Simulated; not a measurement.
Neutral promethium, 61 electrons, occupied as [Kr] 4d10 4f5.5 5s2 5p5.5 6s2 (fractional occupations, a model configuration).

Method: scalar-relativistic Kohn-Sham, Wu-Cohen GGA, spin-polarised, spherical densities, finite nucleus; open shells are filled with parallel spins first (spin-orbit coupling, left out, can overturn this in heavy ions); Fermi nuclear charge, rms radius 4.962 fm; computed with a radial shooting solver on a logarithmic mesh with Libxc functionals.

Energy parts (hartree):
part                       energy
total                 -10018.8679
kinetic                10684.6062
electron-nucleus      -24365.3492
Hartree                 3889.8823
exchange-correlation    -228.0071

Orbitals (lengths in bohr, moments of r in powers of bohr; r(90%) holds 90 % of the orbital's charge):
orbital  occ.  eigenvalue (hartree)      <r^2>  r(90%)
1s up       1             -1654.131  0.0007319  0.0419
1s down     1             -1654.130  0.0007319  0.0419
2s up       1             -268.8755    0.01156   0.153
2s down     1             -268.8740    0.01156   0.153
2p up       3             -240.1638   0.009260   0.142
2p down     3             -240.1623   0.009260   0.142
3s up       1             -58.57040    0.07762   0.382
3s down     1             -58.51412    0.07753   0.382
3p up       3             -49.55113    0.07768   0.388
3p down     3             -49.49520    0.07756   0.387
3d up       5             -37.16557    0.06573   0.369
3d down     5             -37.12197    0.06560   0.368
4s up       1             -11.63330     0.3977   0.853
4s down     1             -11.48584     0.3973   0.852
4p up       3              -8.67627     0.4497   0.915
4p down     3              -8.52816     0.4493   0.915
4d up       5              -4.49828     0.5532    1.04
4d down     5              -4.34988     0.5536    1.04
5s up       1              -1.56424      2.333    2.08
5s down     1              -1.45932      2.397    2.11
5p up       3              -0.85730      3.250    2.48
5p down   2.5              -0.77237      3.407    2.55
6s up       1              -0.13669      20.69    6.27
6s down     1              -0.12471      22.55    6.55
4f up     5.5              -0.08526      1.679    1.93

The highest occupied level is 4f up at -2.320 eV. The spin density at the nucleus is 1.414 e/bohr^3 (1s -0.153, 2s -0.417, 3s -7.867, 4s -0.745, 5s 8.074, 6s 2.522). The density falls to 0.001 e/bohr^3 at r = 5.34 bohr. Spin moment in Bohr magnetons: 6. The electron density at the nucleus is 5.135e+05 e/bohr^3 (large components only). Summed over all electrons, <r^2> = 85.86 bohr^2, which gives a Langevin (diamagnetic) susceptibility term of -68 x 10^-6 cm^3/mol.

Run time: the calculation behind this needed 0.35 s of wall time on one thread (processor not recorded).
